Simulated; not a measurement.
Born–Oppenheimer molecular dynamics of BCl$_{2}$FH$_{2}$O (7 atoms, charge 0, multiplicity 1). It starts at the highest image of a converged band, a first-order saddle point between two minima.

Method: RKS PBE0-D4/def2-SVPD.

- ensemble: NVE (velocity Verlet)
- time step: 0.5 fs
- steps asked: 200
- starting velocities drawn for: 300 K
- seed: 7916

Frames 0.5 fs apart, positions in Å.

Velocities at 35.0 fs (Å/ps):

```
B 5.09 -5.70 -9.96
F -0.79 10.32 9.53
Cl -1.86 0.15 0.15
Cl 1.80 -0.48 0.78
O -2.18 -6.47 -8.23
H -2.08 -15.50 1.93
H -0.89 -3.77 23.02
```

```xyz
7
Properties=species:S:1:pos:R:3 time_fs=35.0 energy_less_start_eV=-0.240 T=670
B 0.059 -0.538 -0.235
F 0.044 0.206 1.662
Cl 1.542 0.256 -0.800
Cl -1.510 0.129 -0.891
O 0.154 -1.749 0.341
H -0.134 -2.460 -0.226
H -0.118 -0.623 2.085
7
Properties=species:S:1:pos:R:3 time_fs=35.5 energy_less_start_eV=-0.242 T=674
B 0.061 -0.541 -0.240
F 0.044 0.211 1.667
Cl 1.541 0.256 -0.800
Cl -1.509 0.129 -0.891
O 0.153 -1.753 0.337
H -0.135 -2.468 -0.225
H -0.118 -0.624 2.096
7
Properties=species:S:1:pos:R:3 time_fs=36.0 energy_less_start_eV=-0.246 T=681
B 0.064 -0.543 -0.245
F 0.043 0.216 1.672
Cl 1.540 0.256 -0.800
Cl -1.508 0.129 -0.890
O 0.152 -1.756 0.333
H -0.137 -2.477 -0.224
H -0.118 -0.622 2.105
7
Properties=species:S:1:pos:R:3 time_fs=36.5 energy_less_start_eV=-0.254 T=693
B 0.066 -0.545 -0.251
F 0.043 0.221 1.677
Cl 1.539 0.256 -0.800
Cl -1.507 0.128 -0.890
O 0.151 -1.760 0.329
H -0.140 -2.487 -0.223
H -0.117 -0.618 2.113
7
Properties=species:S:1:pos:R:3 time_fs=37.0 energy_less_start_eV=-0.267 T=714
B 0.068 -0.547 -0.256
F 0.042 0.226 1.682
Cl 1.538 0.256 -0.800
Cl -1.506 0.128 -0.890
O 0.150 -1.763 0.325
H -0.143 -2.498 -0.222
H -0.115 -0.610 2.119
7
Properties=species:S:1:pos:R:3 time_fs=37.5 energy_less_start_eV=-0.284 T=740
B 0.070 -0.549 -0.262
F 0.042 0.230 1.687
Cl 1.537 0.256 -0.800
Cl -1.505 0.128 -0.889
O 0.149 -1.767 0.321
H -0.146 -2.508 -0.220
H -0.113 -0.599 2.124
7
Properties=species:S:1:pos:R:3 time_fs=38.0 energy_less_start_eV=-0.301 T=766
B 0.072 -0.551 -0.268
F 0.041 0.235 1.693
Cl 1.536 0.256 -0.800
Cl -1.504 0.127 -0.889
O 0.148 -1.771 0.317
H -0.150 -2.518 -0.218
H -0.110 -0.586 2.127
7
Properties=species:S:1:pos:R:3 time_fs=38.5 energy_less_start_eV=-0.314 T=785
B 0.074 -0.552 -0.273
F 0.041 0.239 1.698
Cl 1.535 0.257 -0.800
Cl -1.503 0.127 -0.888
O 0.146 -1.775 0.313
H -0.154 -2.527 -0.216
H -0.106 -0.572 2.129
7
Properties=species:S:1:pos:R:3 time_fs=39.0 energy_less_start_eV=-0.319 T=793
B 0.076 -0.554 -0.279
F 0.040 0.244 1.704
Cl 1.535 0.257 -0.800
Cl -1.502 0.126 -0.887
O 0.145 -1.779 0.308
H -0.158 -2.536 -0.212
H -0.103 -0.557 2.131
7
Properties=species:S:1:pos:R:3 time_fs=39.5 energy_less_start_eV=-0.318 T=792
B 0.077 -0.555 -0.285
F 0.039 0.248 1.710
Cl 1.534 0.257 -0.800
Cl -1.500 0.126 -0.887
O 0.144 -1.783 0.304
H -0.163 -2.544 -0.208
H -0.100 -0.543 2.134
7
Properties=species:S:1:pos:R:3 time_fs=40.0 energy_less_start_eV=-0.314 T=787
B 0.079 -0.556 -0.292
F 0.039 0.253 1.715
Cl 1.533 0.257 -0.800
Cl -1.499 0.125 -0.886
O 0.143 -1.787 0.300
H -0.168 -2.551 -0.203
H -0.097 -0.531 2.138
7
Properties=species:S:1:pos:R:3 time_fs=40.5 energy_less_start_eV=-0.315 T=788
B 0.080 -0.558 -0.298
F 0.038 0.258 1.721
Cl 1.532 0.257 -0.800
Cl -1.498 0.124 -0.886
O 0.142 -1.792 0.295
H -0.173 -2.557 -0.198
H -0.094 -0.523 2.143
```

Of the whole run (100 fs, mean temperature of the second half 1125 K): The conserved energy stayed within 0.099 meV per atom of its start (net change -0.017 meV per atom), so the integration is sound. The kinetic energy rose, since the run started high on the potential surface and went downhill. It ends in pieces (BCl2HO + FH), so much of that is their flight and rotation, not heat. A run of 0.1 ps of so small a system gives no equilibrium averages. The orbitals stay closed-shell, which can raise the energy where a bond breaks towards radicals; this wasn't checked here.

Time of the run: 6.7 min on 4 threads of Arm Neoverse V1, on a shared host, peak memory 0.38 GiB.
